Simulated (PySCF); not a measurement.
## Telling isomers of C$_{5}$H$_{5}$F$_{3}$ apart by NMR

PySCF 2.14.0 with density-fitted response routines calculation with J couplings at B3LYP/pcJ-1 (spin–dipole term left out of most H,H and C,H couplings), GFN2-xTB structure and NMR shieldings at PBE0/pcSseg-1/GIAO; single conformer, equivalent nuclei averaged, non-relativistic Hamiltonian, in vacuum.

Scale: ¹H (σref 31.72) and ¹³C (σref 186.93) vs TMS (reference shieldings calculated alike). Multiplet labels drop J under 1 Hz and among equivalent protons, and merge close values. Unscaled 3J(H,H) run several per cent high. Splittings of carbon signals by F and P are missing where no couplings were computed. Where no couplings were computed, multiplicities follow the n + 1 count of equivalent neighbours, and m marks all less simple cases (inequivalent or close neighbours, rings, F or P nearby). Vicinal couplings that depend on rotamer populations or ring flexing (ring, CH–CH, X–H and H–F types) are those of the one conformer. One-bond C–F couplings are unscaled and too large by tens of Hz. Shifts are as computed. Against solution values, carbons near 30 ppm lie about +3 ppm off and those near 130 ppm about +5 ppm. Of 1309 compounds with measured shifts, 239 miss one by over three times the rms of a fit or turn the order of signals round; such compounds aren't used in these exercises.

(1) Tabulate the signals of `C=C(C)C(F)=C(F)F`, `F/C=C(F)\C=C\CF`, `FCC#CCC(F)F` and their relative energies.

(2) What is the quickest way to tell C=C(C)C(F)=C(F)F from FCC#CCC(F)F?

(3) What is the quickest way to tell C=C(C)C(F)=C(F)F from F/C=C(F)\C=C\CF?

(4) What is the quickest way to tell F/C=C(F)\C=C\CF from FCC#CCC(F)F?

Results:

(1) 
| SMILES | carbon types | δC | δH | E rel. (kcal/mol) |
| --- | --- | --- | --- | --- |
| C=C(C)C(F)=C(F)F | 3×C 1×CH2 1×CH3 | 169.0, 139.9, 138.9, 120.2, 21.9 | 5.69 (m, 1H), 5.42 (m, 1H), 2.07 (s, 3H) | 0.0 |
| F/C=C(F)\C=C\CF | 1×C 3×CH 1×CH2 | 162.5, 150.3, 134.3, 120.6, 86.4 | 7.49 (m, 1H), 6.93 (m, 1H), 6.07 (m, 1H), 5.56 (m, 2H) | 0.8 |
| FCC#CCC(F)F | 2×C 1×CH 2×CH2 | 122.2, 91.4, 86.3, 73.5, 29.2 | 6.26 (m, 1H), 5.35 (m, 2H), 2.91 (m, 2H) | 9.1 |

Energies are electronic energies at PBE0/pcSseg-1 on these geometries, without zero-point or thermal terms, each for the one conformer computed, which needn't be the lowest.

(2) Both give the same number of carbon signals, but DEPT or the intensities differ. The first has a fully substituted alkene carbon (C) at 169.0 ppm, the second an sp3 CH bonded to 2 F at 122.2 ppm. In the proton spectra the most deshielded non-exchanging signals are 5.69 (m, 1H) and 6.26 (m, 1H).

(3) Both give the same number of carbon signals, but DEPT or the intensities differ. The first has an allylic methyl carbon (CH3) at 21.9 ppm, the second an alkene CH at 150.3 ppm. Their most deshielded carbons lie at 169.0 and 162.5 ppm. In the proton spectra the most deshielded non-exchanging signals are 5.69 (m, 1H) and 7.49 (m, 1H).

(4) Both give the same number of carbon signals, but DEPT or the intensities differ. The first has a fully substituted alkene carbon (C) at 162.5 ppm, the second an alkyne carbon (C) at 91.4 ppm. Their most deshielded carbons lie at 162.5 and 122.2 ppm. In the proton spectra the most deshielded non-exchanging signals are 7.49 (m, 1H) and 6.26 (m, 1H).

Wall time of the runs with 13 atoms in the input: PBE0/pcSseg-1 NMR shielding (3 runs), 9.7 to 41 s each; B3LYP/pcJ-1 indirect spin-spin coupling, 77 s. They ran on one thread of various AMD EPYC and Arm Neoverse processors. Each time covers all that its run computed. The hosts were shared with other jobs.
